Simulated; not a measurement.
**Nudged elastic band run: ClH5InNOSi**

input.yaml

```yaml
crystal:
  periodic: [false, false, false]
  atoms:
    - { symbol: "N", position_ang: [-1.498935, 1.711856, 1.770105] }
    - { symbol: In, position_ang: [-0.061049, 0.996672, 0.559536] }
    - { symbol: Cl, position_ang: [1.792777, 2.259314, -0.104849] }
    - { symbol: O, position_ang: [-0.24969, -0.774476, -0.311727] }
    - { symbol: Si, position_ang: [0.613582, -1.68087, -1.393179] }
    - { symbol: H, position_ang: [-1.197106, 2.426688, 2.427417] }
    - { symbol: H, position_ang: [-2.037524, 1.005079, 2.265211] }
    - { symbol: H, position_ang: [-0.189064, -2.890428, -1.747456] }
    - { symbol: H, position_ang: [1.919784, -2.133221, -0.814978] }
    - { symbol: H, position_ang: [0.907235, -0.920603, -2.650061] }
basis:
  gaussian: { orbitals: def2-SVP }
hamiltonian:
  xc: pbe0
  dispersion: d4
neb:
  order_check: false
  images: 5
  f_tol: 0.03
  max_iterations: 60
  final_atoms:
    - { symbol: "N", position_ang: [-1.18787921, 0.79047461, 1.53539588] }
    - { symbol: In, position_ang: [0.32065862, 0.59345728, 0.17147363] }
    - { symbol: Cl, position_ang: [1.43855611, 2.366509, -0.87056919] }
    - { symbol: O, position_ang: [-0.54722238, -0.71877788, -1.40024239] }
    - { symbol: Si, position_ang: [0.80717441, -1.91338556, -1.08027395] }
    - { symbol: H, position_ang: [-1.35289865, 1.7657817, 1.78162115] }
    - { symbol: H, position_ang: [-0.98230093, 0.29913977, 2.40486823] }
    - { symbol: H, position_ang: [-1.43252691, -1.05880176, -1.22041905] }
    - { symbol: H, position_ang: [1.11837138, -1.1479805, 0.41847474] }
    - { symbol: H, position_ang: [1.81807756, -0.97640565, -1.74031005] }
  initial_path:
    images:
      - { positions_ang: [[-1.498935, 1.711856, 1.770105], [-0.061049, 0.996672, 0.559536], [1.792777, 2.259314, -0.104849], [-0.24969, -0.774476, -0.311727], [0.613582, -1.68087, -1.393179], [-1.197106, 2.426688, 2.427417], [-2.037524, 1.005079, 2.265211], [-0.189064, -2.890428, -1.747456], [1.919784, -2.133221, -0.814978], [0.907235, -0.920603, -2.650061]] }
      - { positions_ang: [[-1.50976883, 1.65867637, 1.71990076], [-0.02357449, 0.99870295, 0.51664385], [1.80867622, 2.26218335, -0.14638943], [-0.21715654, -0.77459221, -0.33706912], [0.62376573, -1.69410526, -1.40501599], [-1.19933583, 2.30063023, 2.43301329], [-2.02513353, 0.90544556, 2.15528534], [-0.28883332, -2.55883689, -1.45872767], [1.91408213, -2.14996975, -0.8178815], [0.91728847, -0.94812336, -2.65974053]] }
      - { positions_ang: [[-1.52060266, 1.60549675, 1.66969652], [0.01390003, 1.00073389, 0.47375169], [1.82457544, 2.26505271, -0.18792986], [-0.18462309, -0.77470842, -0.36241125], [0.63394945, -1.70734052, -1.41685297], [-1.20156567, 2.17457246, 2.43860958], [-2.01274305, 0.80581213, 2.04535968], [-0.38860265, -2.22724579, -1.16999933], [1.90838026, -2.1667185, -0.820785], [0.92734194, -0.97564372, -2.66942006]] }
      - { positions_ang: [[-1.5314365, 1.55231712, 1.61949228], [0.05137454, 1.00276484, 0.43085954], [1.84047466, 2.26792206, -0.22947029], [-0.15208963, -0.77482462, -0.38775337], [0.64413318, -1.72057578, -1.42868996], [-1.2037955, 2.04851469, 2.44420588], [-2.00035258, 0.70617869, 1.93543402], [-0.48837197, -1.89565468, -0.881271], [1.90267839, -2.18346725, -0.8236885], [0.93739541, -1.00316407, -2.6790996]] }
      - { positions_ang: [[-1.4169174, 1.29836962, 1.59146015], [0.1411359, 0.86632899, 0.34439757], [1.70650181, 2.30078437, -0.44316992], [-0.28380055, -0.75614238, -0.72524971], [0.69848026, -1.78484571, -1.31255129], [-1.25349655, 1.95427036, 2.2233443], [-1.66100203, 0.57049905, 2.09191209], [-0.80309028, -1.61670371, -0.99432035], [1.64124272, -1.838305, -0.40963408], [1.23095613, -0.9942446, -2.36616975]] }
      - { positions_ang: [[-1.3023983, 1.04442212, 1.56342802], [0.23089726, 0.72989313, 0.2579356], [1.57252896, 2.33364668, -0.65686956], [-0.41551147, -0.73746013, -1.06274605], [0.75282733, -1.84911564, -1.19641262], [-1.3031976, 1.86002603, 2.00248272], [-1.32165148, 0.43481941, 2.24839016], [-1.1178086, -1.33775274, -1.1073697], [1.37980705, -1.49314275, 0.00442033], [1.52451685, -0.98532512, -2.0532399]] }
      - { positions_ang: [[-1.18787921, 0.79047461, 1.53539588], [0.32065862, 0.59345728, 0.17147363], [1.43855611, 2.366509, -0.87056919], [-0.54722238, -0.71877788, -1.40024239], [0.80717441, -1.91338556, -1.08027395], [-1.35289865, 1.7657817, 1.78162115], [-0.98230093, 0.29913977, 2.40486823], [-1.43252691, -1.05880176, -1.22041905], [1.11837138, -1.1479805, 0.41847474], [1.81807756, -0.97640565, -1.74031005]] }
```

Run as:

```bash
$ dft run input.yaml --threads 2 --pin off --max-ram 3072MiB --backend cpu --events-out ev --progress --plain --runs-dir out
```

Output, in part (warnings, iteration lines, the closing report on the highest movable image, with atoms numbered from 0):

```
NEB end point (image 0): max|allowed force component| = 5.981e-3 eV/Å (the criterion of neb.relax_end_points is 1.000e-2)
NEB end point (image 6): max|allowed force component| = 1.358e-2 eV/Å (the criterion of neb.relax_end_points is 1.000e-2)
NEB iter   1: max|band force component| = 1.035e1 eV/Å  barrier→ = 5.9713 eV  barrier← = 4.6643 eV  Δτ_max = 0.1958 Å  (191 SCF iters)
NEB iter   2: max|band force component| = 4.369e0 eV/Å  barrier→ = 3.9536 eV  barrier← = 2.6467 eV  Δτ_max = 0.1969 Å  (154 SCF iters)
NEB iter   3: max|band force component| = 2.030e0 eV/Å  barrier→ = 3.2225 eV  barrier← = 1.9155 eV  Δτ_max = 0.2000 Å  (158 SCF iters)
NEB iter   4: max|band force component| = 1.385e0 eV/Å  barrier→ = 2.5417 eV  barrier← = 1.2347 eV  Δτ_max = 0.2000 Å  (159 SCF iters)
NEB iter   5: max|band force component| = 2.900e0 eV/Å  barrier→ = 3.0441 eV  barrier← = 1.7371 eV  Δτ_max = 0.1027 Å  (157 SCF iters)
NEB iter   6: max|band force component| = 9.070e-1 eV/Å  barrier→ = 3.0772 eV  barrier← = 1.7703 eV  Δτ_max = 0.2000 Å  (154 SCF iters)
NEB iter   7: max|band force component| = 8.203e-1 eV/Å  barrier→ = 2.4711 eV  barrier← = 1.1641 eV  Δτ_max = 0.1771 Å  (153 SCF iters)
NEB iter   8: max|band force component| = 9.027e-1 eV/Å  barrier→ = 2.1956 eV  barrier← = 0.8886 eV  Δτ_max = 0.0948 Å  (155 SCF iters)
NEB iter   9: max|band force component| = 7.188e-1 eV/Å  barrier→ = 2.1561 eV  barrier← = 0.8491 eV  CI = image 4  Δτ_max = 0.1869 Å  (149 SCF iters)
NEB iter  10: max|band force component| = 1.346e0 eV/Å  barrier→ = 2.5004 eV  barrier← = 1.1934 eV  CI = image 4  Δτ_max = 0.0948 Å  (155 SCF iters)
NEB iter  11: max|band force component| = 1.226e0 eV/Å  barrier→ = 2.7518 eV  barrier← = 1.4448 eV  CI = image 4  Δτ_max = 0.0948 Å  (151 SCF iters)
NEB iter  12: max|band force component| = 1.298e0 eV/Å  barrier→ = 2.7974 eV  barrier← = 1.4904 eV  CI = image 4  Δτ_max = 0.1895 Å  (157 SCF iters)
NEB iter  13: max|band force component| = 1.173e0 eV/Å  barrier→ = 2.8440 eV  barrier← = 1.5370 eV  CI = image 4  Δτ_max = 0.2000 Å  (153 SCF iters)
NEB iter  14: max|band force component| = 1.028e0 eV/Å  barrier→ = 2.8770 eV  barrier← = 1.5700 eV  CI = image 4  Δτ_max = 0.2000 Å  (151 SCF iters)
NEB iter  15: max|band force component| = 9.252e-1 eV/Å  barrier→ = 2.9228 eV  barrier← = 1.6158 eV  CI = image 4  Δτ_max = 0.1999 Å  (153 SCF iters)
NEB iter  16: max|band force component| = 9.994e-1 eV/Å  barrier→ = 2.9541 eV  barrier← = 1.6472 eV  CI = image 4  Δτ_max = 0.1836 Å  (155 SCF iters)
NEB iter  17: max|band force component| = 8.353e-1 eV/Å  barrier→ = 3.1251 eV  barrier← = 1.8181 eV  CI = image 4  Δτ_max = 0.1982 Å  (154 SCF iters)
NEB iter  18: max|band force component| = 5.116e-1 eV/Å  barrier→ = 3.0980 eV  barrier← = 1.7911 eV  CI = image 4  Δτ_max = 0.1989 Å  (154 SCF iters)
NEB iter  19: max|band force component| = 1.368e-1 eV/Å  barrier→ = 3.0736 eV  barrier← = 1.7666 eV  CI = image 4  Δτ_max = 0.0988 Å  (156 SCF iters)
NEB iter  20: max|band force component| = 1.741e-1 eV/Å  barrier→ = 3.0696 eV  barrier← = 1.7627 eV  CI = image 4  Δτ_max = 0.0491 Å  (155 SCF iters)
NEB iter  21: max|band force component| = 1.579e-1 eV/Å  barrier→ = 3.0664 eV  barrier← = 1.7594 eV  CI = image 4  Δτ_max = 0.0490 Å  (158 SCF iters)
NEB iter  22: max|band force component| = 1.745e-1 eV/Å  barrier→ = 3.0639 eV  barrier← = 1.7570 eV  CI = image 4  Δτ_max = 0.0981 Å  (160 SCF iters)
NEB iter  23: max|band force component| = 2.713e-1 eV/Å  barrier→ = 3.0606 eV  barrier← = 1.7536 eV  CI = image 4  Δτ_max = 0.0982 Å  (153 SCF iters)
NEB iter  24: max|band force component| = 3.213e-1 eV/Å  barrier→ = 3.0594 eV  barrier← = 1.7524 eV  CI = image 4  Δτ_max = 0.0977 Å  (155 SCF iters)
NEB iter  25: max|band force component| = 3.478e-1 eV/Å  barrier→ = 3.0591 eV  barrier← = 1.7521 eV  CI = image 4  Δτ_max = 0.1916 Å  (157 SCF iters)
NEB iter  26: max|band force component| = 1.974e-1 eV/Å  barrier→ = 3.0589 eV  barrier← = 1.7520 eV  CI = image 4  Δτ_max = 0.0388 Å  (160 SCF iters)
NEB iter  27: max|band force component| = 8.476e-2 eV/Å  barrier→ = 3.0589 eV  barrier← = 1.7519 eV  CI = image 4  Δτ_max = 0.0383 Å  (149 SCF iters)
NEB iter  28: max|band force component| = 9.748e-2 eV/Å  barrier→ = 3.0589 eV  barrier← = 1.7519 eV  CI = image 4  Δτ_max = 0.0192 Å  (139 SCF iters)
NEB iter  29: max|band force component| = 2.694e-2 eV/Å  barrier→ = 3.0588 eV  barrier← = 1.7519 eV  CI = image 4  Δτ_max = 0.0000 Å  (271 SCF iters)
Total energy: -29171.68268530 eV, -1072.0395654079 hartree
Atom 0 at    -1.628036     1.584364     1.650601 Å, force     0.000809     0.000521     0.002235 eV/Å
Atom 1 at    -0.061092     0.929904     0.552141 Å, force    -0.000245     0.000427     0.000401 eV/Å
Atom 2 at     1.704144     2.334763    -0.101117 Å, force    -0.000783    -0.000369    -0.000676 eV/Å
Atom 3 at    -0.040246    -0.900157    -0.365284 Å, force    -0.000742    -0.001712    -0.001238 eV/Å
Atom 4 at     0.829200    -1.922086    -1.592446 Å, force     0.002310     0.003732     0.001115 eV/Å
Atom 5 at    -1.412691     2.354991     2.279915 Å, force    -0.000224    -0.000553    -0.000954 eV/Å
Atom 6 at    -2.126779     0.864797     2.169360 Å, force     0.000452    -0.000164    -0.000852 eV/Å
Atom 7 at    -0.599848    -1.913508    -0.774274 Å, force    -0.000846     0.000457    -0.000163 eV/Å
Atom 8 at     2.183808    -2.275202    -1.035265 Å, force    -0.000117    -0.001910     0.001216 eV/Å
Atom 9 at     1.151550    -1.057855    -2.783613 Å, force    -0.000614    -0.000429    -0.001084 eV/Å
Dipole moment:    -0.413806     0.058536     0.625072 e Å
```

The run converged. Neighbouring images differ by up to 1.6 eV, so the band resolves the path poorly. A vibrational analysis at the climbing image gives one clearly imaginary mode, 1520i cm⁻¹: a first-order saddle point. The orbitals stay closed-shell, which can raise the energy where a bond breaks towards radicals; this wasn't checked here.

Final band (atoms are numbered from 1 in the order of the input):

```tsv
image	path coordinate (Å)	energy (kJ/mol)	Si5–H8 (Å)	In2–Si5 (Å)	In2–H9 (Å)
0	0.00	0.0	1.49	3.38	3.95
1	0.54	1.1	1.49	3.46	4.19
2	1.08	22.6	1.49	3.50	4.32
3	1.62	143.8	1.50	3.52	4.27
4	2.16	295.1	1.65	3.68	4.22
5	4.31	183.2	2.40	3.07	2.30
6	6.47	126.1	2.40	2.84	1.93
```

The run took 5.7 min on 2 threads of INTEL(R) XEON(R) PLATINUM 8581C CPU @ 2.30GHz (Emerald Rapids), with other jobs on the host, peak memory 0.33 GiB.
